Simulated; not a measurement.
Reactions of C$_{2}$H$_{6}$Cl$_{2}$Ge (`[CH3][Ge]([CH3])([Cl])[Cl]`).

Program: an electronic-structure code. Geometries: PBE0-D4/def2-TZVP. ΔE: electronic, gas phase. CBS: MP2 limit from def2 TZ/QZ plus the TZ coupled-cluster correction, frozen cores. This one scheme is used for every species, atoms too. For atomizations the MP2-based limit and the directly extrapolated one differ by several kJ/mol either way, and by 10 to 25 for some Ge, Se and Sn compounds, so smaller differences from it don't rank the levels. Functionals use def2-TZVPP. B3LYP here is the variant with VWN-RPA as its local correlation; programs differ in this. No spin–orbit coupling; open shells (•) take unrestricted orbitals. Spin–orbit coupling would lower the free atoms: a little for C, Cl; clearly for Ge. Bonds to Ge, Ti are less sure, by a few kJ/mol each and by 10 to 20 or more in all where they break to atoms, as the def2 sets lack core-valence functions. Scalar relativity is left out up to krypton. One conformer a species, not always the lowest.

```tsv
reaction	B3LYP-D4 (eV)	r2SCAN-D4 (eV)	CCSD/CBS(def2) (eV)
`[CH3][Ge]([CH3])([Cl])[Cl]` + HCl → `[CH3][Ge]([Cl])([Cl])[Cl]` + CH₄	-0.86	-0.86	-0.77
`[CH3][Ge]([CH3])([Cl])[Cl]` → `CCl` + `[CH3][Ge][Cl]`	2.47	2.79	2.65
`[CH3][Ge]([CH3])([Cl])[Cl]` → `[CH3][GeH]([Cl])[Cl]` + `[CH2]` (triplet)	4.92	4.77	4.89
`[CH3][Ge]([CH3])([Cl])[Cl]` + `C[Si](C)(C)O` → `C[Si](C)(C)[O][Ge]([CH3])([CH3])[Cl]` + HCl	0.21	0.27	0.21
`[CH3][Ge]([CH3])([Cl])[Cl]` → 2 C• + 2 Cl• + Ge• + 6 H•	40.00	40.47	39.79
`[CH3][Ge]([CH3])([Cl])[Cl]` + `CC(C)N` → `CC(C)[NH][Ge]([CH3])([CH3])[Cl]` + HCl	0.65	0.70	0.63
`[CH3][Ge]([CH3])([Cl])[Cl]` + `C[O][GeH]([OH])[OH]` → `C[O][GeH]([OH])[O]C` + `[CH3][GeH]([Cl])[Cl]`	1.00	1.06	1.08
`[CH3][Ge]([CH3])([Cl])[Cl]` + `CC(C)[NH][Ti]([Cl])([Cl])[Cl]` → `CC(C)[NH][Ge]([CH3])([CH3])[Cl]` + `[Cl][Ti]([Cl])([Cl])[Cl]`	0.16	0.12	0.22
`[CH3][Ge]([CH3])([Cl])[Cl]` + H–F → `[CH3][Ge]([CH3])([F])[Cl]` + HCl	0.08	0.06	0.11
`[CH3][Ge]([CH3])([Cl])[Cl]` + H₂ → `[CH3][GeH]([Cl])[Cl]` + CH₄	-0.25	-0.22	-0.24
```

(1) Give the CCSD(T)/CBS values in the same order. (Estimate.)

Largest T1 diagnostic: 0.025, for `[Cl][Ti]([Cl])([Cl])[Cl]`.

Results:

(1) The calculation gave: -0.77, 2.68, 5.02, 0.20, 40.35, 0.60, 1.09, 0.18, 0.13, -0.20 eV.

Wall-clock times of runs on species here (2 to 24 atoms): PBE0-D4/def2-TZVPP single point (19 runs), 0.05 to 12 s each on 2 to 6 threads, plus one NVIDIA H100 GPU for 4 of the runs; r2SCAN-D4/def2-TZVPP single point (19 runs), 0.2 to 17 s each on 2 to 6 threads, plus one NVIDIA H100 GPU for 4 of the runs; PBE0-D4/def2-TZVP relaxation (19 runs), 0.15 s to 1.7 min each on 2 to 6 threads, plus one NVIDIA H100 GPU for 6 of the runs; PBE0-D4/def2-TZVP vibrational analysis (15 runs), 0.15 s to 4.6 min each on 2 to 5 threads, plus one NVIDIA H100 GPU for 2 of the runs. They ran on various AMD EPYC and Arm Neoverse processors (where recorded). Some hosts and some GPUs were shared, and the program was a development build.
